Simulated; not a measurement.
Problem. All-electron atom: Ac VI in [Hg] 6p4. All-electron calculation, Dirac Kohn-Sham, LDA (Slater exchange, Perdew-Wang correlation), spin-unpolarised, spherical densities, point nucleus; open shells are shared between the two j in proportion to 2j + 1. Program: a radial shooting solver on a logarithmic mesh with Libxc functionals.

Spin-orbit splittings of the eigenvalues, e(l+1/2) - e(l-1/2), with zeta = 2 splitting/(2l+1) and mean radii in bohr:

| shell | occ. | splitting (eV) | zeta (eV) | <r> j=l-1/2 | <r> j=l+1/2 |
|---|---|---|---|---|---|
| 2p | 6 | 3248 | 2165 | 0.04834 | 0.05816 |
| 3p | 6 | 741.6 | 494.4 | 0.1456 | 0.1633 |
| 3d | 10 | 153.0 | 61.21 | 0.1411 | 0.1464 |
| 4p | 6 | ? | ? | 0.3366 | 0.3727 |
| 4d | 10 | 35.26 | 14.11 | 0.3711 | 0.3821 |
| 4f | 14 | 8.886 | 2.539 | 0.3760 | 0.3816 |
| 5p | 6 | 43.11 | 28.74 | 0.7465 | 0.8266 |
| 5d | 10 | 6.280 | 2.512 | 0.9397 | 0.9685 |
| 6p | 4 | 8.157 | 5.438 | 1.699 | 1.872 |

Estimate the 4p splitting.

Solution. 190.3 eV (zeta = 126.8 eV).

The calculation behind this took 0.18 s (wall time) on one thread (processor not recorded).
